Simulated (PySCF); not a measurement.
Members of one series of related molecules.

All values: PBE0/pcSseg-1 (PySCF) at GFN2-xTB geometries, gas phase, one conformer each.

(1) Rank by the lowest IAO charge on any atom, lowest value first.
A. `C#CCP(=C)(C)C`
B. `C=P(C)(C)C`
C. `C=P(C)(C)N([SiH3])[SiH3]`

(2) Rank by HOMO–LUMO gap, lowest first.
A. `C=P(C)(C)COC`
B. `C(CP(C)(=C)C)#C`
C. `C=C(C)P(=C)(C)C`
D. `C=P(C)(C)CSC`

(3) Rank by the highest Hirshfeld charge on any atom, lowest value first.
A. `C=P(C)(C)COC`
B. `C=P(C)(C)C`
C. `C=P(C)(C)N([SiH3])[SiH3]`

Results:

(1) C (-1.016 e), B (-0.930 e), A (-0.908 e).

(2) C (4.80 eV), B (5.78 eV), D (5.91 eV), A (6.29 eV).

(3) A (+0.368 e), B (+0.380 e), C (+0.443 e).

All values together:

| SMILES | change | formula | μ (D) | HOMO (eV) | LUMO (eV) | lowest IAO charge (e) | highest IAO charge (e) | lowest Hirshfeld charge (e) | highest Hirshfeld charge (e) |
| --- | --- | --- | --- | --- | --- | --- | --- | --- | --- |
| C=P(C)(C)C | parent | C4H11P | 3.30 | -5.10 | 0.92 | -0.930 (C) | +1.197 (P) | -0.341 (C) | +0.380 (P) |
| C=P(C)(C)CSC | CH3 replaced by CH2SCH3 | C5H13PS | 2.96 | -5.29 | 0.63 | -0.918 (C) | +1.203 (P) | -0.329 (C) | +0.371 (P) |
| C=P(C)(C)C1CCC1 | CH3 replaced by cBu | C7H15P | 3.16 | -5.18 | 0.85 | -0.922 (C) | +1.175 (P) | -0.328 (C) | +0.374 (P) |
| C=P(C)(C)N([SiH3])[SiH3] | CH3 replaced by N(SiH3)2 | C3H14NPSi2 | 5.60 | -5.72 | 0.23 | -1.016 (N) | +1.371 (P) | -0.292 (N) | +0.443 (P) |
| C=P(C)(C)COC | CH3 replaced by CH2OCH3 | C5H13OP | 3.65 | -5.16 | 1.13 | -0.924 (C) | +1.189 (P) | -0.335 (C) | +0.368 (P) |
| C#CCP(=C)(C)C | CH3 replaced by propargyl | C6H11P | 2.28 | -5.32 | 0.47 | -0.908 (C) | +1.185 (P) | -0.326 (C) | +0.380 (P) |
| C=C(C)P(=C)(C)C | CH3 replaced by isopropenyl | C6H13P | 3.13 | -5.10 | -0.30 | -0.925 (C) | +1.195 (P) | -0.336 (C) | +0.369 (P) |

Conformers: `[CH2:1]=[P:2]([CH3:3])([CH3:4])[CH2:5][S:6][CH3:7]` with C1–P2–C5–S6 180°, P2–C5–S6–C7 180°; `[CH2:1]=[P:2]([CH3:3])([CH3:4])[CH:5]1[CH2:6][CH2:7][CH2:8]1` with C1–P2–C5–C6 45°, P2–C5–C6–C7 -102°, C5–C6–C7–C8 -10°, C6–C7–C8–C5 10°, P2–C5–C8–C7 101°; `[CH2:1]=[P:2]([CH3:3])([CH3:4])[N:5]([SiH3:6])[SiH3:7]` with C1–P2–N5–Si6 178°; `[CH2:1]=[P:2]([CH3:3])([CH3:4])[CH2:5][O:6][CH3:7]` with C1–P2–C5–O6 180°, P2–C5–O6–C7 180°; `[CH:1]#[C:2][CH2:3][P:4](=[CH2:5])([CH3:6])[CH3:7]` with C2–C3–P4–C5 180°; `[CH2:1]=[C:2]([CH3:3])[P:4](=[CH2:5])([CH3:6])[CH3:7]` with C1–C2–P4–C5 -97°.

Q: Give the shifts from the parent, `C=P(C)(C)C`.

A: 
```json
{"SMILES": "C=P(C)(C)CSC", "change in μ (D)": "-0.34", "change in HOMO (eV)": "-0.19", "change in LUMO (eV)": "-0.29"}
{"SMILES": "C=P(C)(C)C1CCC1", "change in μ (D)": "-0.14", "change in HOMO (eV)": "-0.08", "change in LUMO (eV)": "-0.07"}
{"SMILES": "C=P(C)(C)N([SiH3])[SiH3]", "change in μ (D)": "+2.30", "change in HOMO (eV)": "-0.62", "change in LUMO (eV)": "-0.69"}
{"SMILES": "C=P(C)(C)COC", "change in μ (D)": "+0.35", "change in HOMO (eV)": "-0.06", "change in LUMO (eV)": "+0.21"}
{"SMILES": "C#CCP(=C)(C)C", "change in μ (D)": "-1.02", "change in HOMO (eV)": "-0.22", "change in LUMO (eV)": "-0.45"}
{"SMILES": "C=C(C)P(=C)(C)C", "change in μ (D)": "-0.17", "change in HOMO (eV)": "0.00", "change in LUMO (eV)": "-1.22"}
```

Run times: 7 timed runs behind this (PBE0/pcSseg-1 NMR shielding; inputs of 16 to 23 atoms) needed 15 s to 2 min of wall time each (median 38 s), on one thread of various AMD EPYC, Arm Neoverse and Intel Xeon processors (where recorded). Some hosts were shared with other jobs.
